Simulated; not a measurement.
Reaction (ligand exchange at a Ga–C bond): `[OH][GaH][CH2][AlH2]` + CH₃OH → `C[O][GaH][OH]` + `[CH3][AlH2]`

Calculated with an electronic-structure code (gas phase, PBE0-D4/def2-TZVP geometries, no zero-point term in ΔE). CCSD(T)/CBS adds triple-zeta CCSD(T) − MP2 to the extrapolated MP2 energy (def2 sets, frozen cores). This one scheme is used for every species. Functionals use def2-TZVPP. For Ga outer-core shells are correlated without core-valence functions, which leaves a few kJ/mol of doubt a bond. Scalar relativity is left out up to krypton. One conformer a species, not always the lowest.

| level | ΔE (kJ/mol) | difference from CCSD(T)/CBS |
| --- | --- | --- |
| PBE-D4 | -42.1 | 0.0 |
| PBE0-D4 | -40.8 | 1.3 |
| ωB97X-V | -50.1 | -8.0 |
| B2PLYP | -52.6 | -10.5 |
| PBE | -43.2 | -1.1 |
| r2SCAN | -49.0 | -6.9 |
| SCS-MP2/def2-TZVPP | -51.4 | -9.3 |
| CCSD(T)/def2-TZVPP | -47.4 | -5.3 |
| HF/def2-QZVPP | -59.3 | -17.2 |
| HF/CBS(def2) | -59.4 | -17.3 |
| CCSD(T)/CBS | -42.1 | 0 |

Largest T1 diagnostic among the species: 0.015.

In def2-TZVPP, CCSD(T) changes the Hartree–Fock value by +10.9 kJ/mol (the triples alone add +1.1 kJ/mol) and MP2 changes it by +10.7 kJ/mol.

CCSD(T)/CBS has its own doubt, a few kJ/mol and more with outer-core shells, so smaller differences from it don't rank the levels.

Wall-clock times of runs on species here (6 to 10 atoms): PBE-D4/def2-TZVPP single point (4 runs), 1.3 to 4.5 s each on 2 to 4 threads; CCSD(T)/def2-QZVPP single point (3 runs), 30 s to 6.2 min each on 2 threads, plus one NVIDIA H100 GPU for one of the runs. They ran on AMD EPYC 7R13 or Arm Neoverse N1 (where recorded). Some hosts and some GPUs were shared, and the program was a development build.
